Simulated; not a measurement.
Program: an electronic-structure code. Geometries: PBE0-D4/def2-TZVP. ΔE: electronic, gas phase. CCSD(T)/CBS adds triple-zeta CCSD(T) − MP2 to the extrapolated MP2 energy (def2 sets, frozen cores). Functionals use def2-TZVPP. B3LYP here is the variant with VWN-RPA as its local correlation; programs differ in this. For Sc outer-core shells are correlated without core-valence functions, which leaves a few kJ/mol of doubt a bond. Scalar relativity is left out up to krypton. One conformer a species, not always the lowest.

Consider the ligand exchange at the Si–N bond: `CN([SiH3])B[SiH3]` + `[NH2][Sc]([OH])[O][SiH3]` → `[NH2][Sc]([O][SiH3])[O][SiH3]` + `CNB[SiH3]`.

| level | ΔE (kJ/mol) |
| --- | --- |
| B2PLYP | -90.8 |
| B3LYP | -95.6 |
| HF/def2-QZVPP | -109.3 |
| HF/CBS(def2) | -109.5 |

Problem. What does CCSD(T)/CBS give? (An estimate is asked.)

Solution. The program gave: -84.1 kJ/mol. The listed levels differ from it by -6.7, -11.5, -25.2, -25.4 kJ/mol.

Largest T1 diagnostic among the species: 0.015.

In def2-TZVPP, CCSD(T) changes the Hartree–Fock value by +23.9 kJ/mol (the triples alone add +3.4 kJ/mol) and MP2 changes it by +26.4 kJ/mol. The D4 term adds +10.7 kJ/mol with B3LYP and +5.6 kJ/mol with PBE0; it sums over pairs of atoms, weighted by their polarisabilities, and B3LYP, whose exchange is more repulsive, gets the larger term.

CCSD(T)/CBS has its own doubt, a few kJ/mol and more with outer-core shells, so smaller differences from it don't rank the levels.

Wall times of runs on species here (11 to 15 atoms): PBE0-D4/def2-TZVPP single point (4 runs), 1.6 to 6.5 s each on 2 to 4 threads, plus one NVIDIA H100 GPU for 2 of the runs; PBE0-D4/def2-TZVP vibrational analysis (3 runs), 63 s to 3.5 min each on 2 threads, plus one NVIDIA H100 GPU for 2 of the runs. They ran on various AMD EPYC and Arm Neoverse processors. The hosts and some GPUs were shared with other jobs. The program was a development build.
